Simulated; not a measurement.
Species: Nb. Configuration: [Kr] 4d4 5s1.

Calculated with a radial shooting solver on a logarithmic mesh with Libxc functionals: Dirac Kohn-Sham, PBE, spin-unpolarised, spherical densities, finite nucleus; open shells fill j = l - 1/2 first; Fermi nuclear charge, rms radius 4.324 fm.

Energy parts (eV):
| part | energy |
|---|---|
| total | -103949.556 |
| kinetic | 107600.555 |
| electron-nucleus | -251040.765 |
| Hartree | 42725.571 |
| exchange-correlation | -3234.917 |

Orbitals (lengths in bohr, moments of r in powers of bohr; r(max) is where P^2 peaks; r(90%) holds 90 % of the orbital's charge):
orbital  occ.  eigenvalue (eV)  r(90%)   r(max)      <r^4>   <1/r>  small-component weight
1s1/2       2        -18799.16  0.0646  0.02349  7.987e-06   42.40                2.23e-02
2s1/2       2        -2628.880   0.244   0.1333   0.001491   9.626                4.56e-03
2p1/2       2        -2412.530   0.220   0.1039  0.0009952   9.601                4.56e-03
2p3/2       4        -2316.751   0.226   0.1076   0.001108   9.164                4.42e-03
3s1/2       2        -438.5143   0.655   0.3957    0.07874   3.275                1.20e-03
3p1/2       2        -357.0521   0.664   0.3833    0.08256   3.172                1.15e-03
3p3/2       4        -341.5393   0.679   0.3925    0.09041   3.067                1.11e-03
3d3/2       4        -197.7165   0.691   0.3330    0.09854   2.871                9.93e-04
3d5/2       6        -194.8288   0.696   0.3357     0.1015   2.844                9.81e-04
4s1/2       2         -58.2318    1.69    1.032      3.558   1.175                2.60e-04
4p1/2       2         -35.8158    1.91    1.107      5.777   1.050                2.15e-04
4p3/2       4         -33.7222    1.96    1.133      6.390   1.020                2.06e-04
5s1/2       1          -3.9555    5.63    3.088      432.0  0.3423                2.67e-05
4d3/2       4          -3.0607    3.72    1.490      96.91  0.6312                8.67e-05
4d5/2       0          -2.9073    3.79    1.505      104.8  0.6219                8.45e-05
5p1/2       0          -1.1579    8.39    4.172       2151  0.2368                1.22e-05
5p3/2       0          -1.0728    8.64    4.297       2424  0.2295                1.15e-05

The highest occupied level is 4d3/2 at -3.061 eV. The electron density at the nucleus is 8.25e+04 e/bohr^3.

Time and hardware: the calculation behind this took 0.11 s (wall time) on one thread (processor not recorded).
